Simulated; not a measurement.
`B/C=C/C` + `CN[SiH3]` → `BN(C)[SiH3]` + `C=CC` at 298.15 K and 1 bar (ligand exchange at a B–C bond).

Computed with an electronic-structure code on PBE0-D4/def2-TZVP structures; ΔE is electronic, products minus reactants. CBS: MP2 limit from def2 TZ/QZ plus the TZ coupled-cluster correction, frozen cores.

| species | CCSD(T)/CBS energy (Eh) | H − E (kJ/mol) | S (J/(mol·K)) |
| --- | --- | --- | --- |
| `B/C=C/C` | -143.12983 | 255.8 | 297.8 |
| `CN[SiH3]` | -386.04948 | 224.3 | 300.3 |
| `BN(C)[SiH3]` | -411.47782 | 259.5 | 321.7 |
| `C=CC` | -117.74610 | 222.5 | 264.5 |

H − E and S are ideal-gas, rigid-rotor, harmonic terms from PBE0-D4/def2-TZVP, for one conformer and one mirror image of each species. 1 Eh = 2625.50 kJ/mol, R = 8.31446 J/(mol·K).

Q: By hand: ΔE, ΔH, ΔS and ΔG.

A: ΔE = (-411.47782) + (-117.74610) − (-143.12983) − (-386.04948) = -0.04461 Eh = -117.1 kJ/mol. Δ(H − E) = 259.5 + 222.5 − 255.8 − 224.3 = 1.9, so ΔH = -115.2 kJ/mol. ΔS = 321.7 + 264.5 − 297.8 − 300.3 = -11.9 J/(mol·K). ΔG = -115.2 − 298.15 × (-11.9)/1000 = -111.7 kJ/mol.

Q: By hand: the equilibrium constant, and the temperature at which ΔG would vanish if ΔH and ΔS stayed fixed.

A: log₁₀ K = −ΔG/(RT ln 10) = 19.6. ΔG = 0 at ΔH/ΔS = 9681 K, far beyond where these terms or the molecules hold.

The number of gas molecules stays the same, so ΔS is small and ΔH decides. A doubt of 5 kJ/mol in ΔE shifts log₁₀ K by 0.9 here. Other conformers and mirror images would add mixing entropy, several J/(mol·K) or more a flexible species. These are equilibria of isolated gas molecules and say nothing of rates. Largest T1 diagnostic: 0.012 (customary marks: 0.02 for closed shells, 0.045 for open ones).

Wall times of runs on species here (9 to 12 atoms): PBE0-D4/def2-TZVP relaxation (4 runs), 17 to 52 s each; PBE0-D4/def2-TZVP vibrational analysis (4 runs), 38 s to 3.8 min each. They ran on 2 threads of Arm Neoverse V2 (where recorded). Some hosts were shared with other jobs. The program was a development build.
